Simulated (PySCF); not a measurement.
PySCF was given this input:
```python
from pyscf import gto, scf, mcscf, mp
import numpy

mol = gto.Mole()
mol.atom = '''
    B     0.54415055    0.22037604   -0.15024044
    H     1.53880737    0.84921353   -0.23333101
    Cl    0.36035092   -0.62582932    1.45864220
    Cl   -0.94336372    1.15815361   -0.64644977
    N     0.57009504   -1.02169358   -1.21891357
    H    -0.31009778   -1.52499588   -1.10032608
    H     1.96339883   -2.15730913   -0.85361352
    H     0.62693727   -0.67116462   -2.17404802
'''
mol.basis = '6-31g'
mol.verbose = 4
mol.build()

mf = scf.RHF(mol)
mf.kernel()
mc = mcscf.CASSCF(mf, 4, 2)
mc.fix_spin_(ss=0.0)
noons, natorbs = mcscf.addons.make_natural_orbitals(mp.MP2(mf).run())
mc.kernel(natorbs)
occ = numpy.linalg.eigvalsh(mc.fcisolver.make_rdm1(mc.ci, mc.ncas, mc.nelecas))[::-1]
ss = mc.fcisolver.spin_square(mc.ci, mc.ncas, mc.nelecas)[0]
print('natural occupations', occ.round(4), ' <S^2>', round(ss, 4))
```

Problem. Give the SCF-reference Mulliken (on the basis functions themselves) charges in atom order at the level CASSCF(2,4)/6-31G (PySCF).

Solution. B1 0.21, H2 -0.02, Cl3 -0.25, Cl4 -0.23, N5 -0.85, H6 0.41, H7 0.34, H8 0.40

Problem. Predict the SCF-reference HOMO energy from CASSCF(2,4)/6-31G.

Solution. -11.09 eV

Problem. Give the SCF-reference HOMO-LUMO gap at the level CASSCF(2,4)/6-31G.

Solution. 9.87 eV

Problem. Predict the total energy from CASSCF(2,4)/6-31G.

Solution. -1000.3528 Eh

Problem. Give the SCF-reference dipole moment at the level CASSCF(2,4)/6-31G.

Solution. 7.72 D
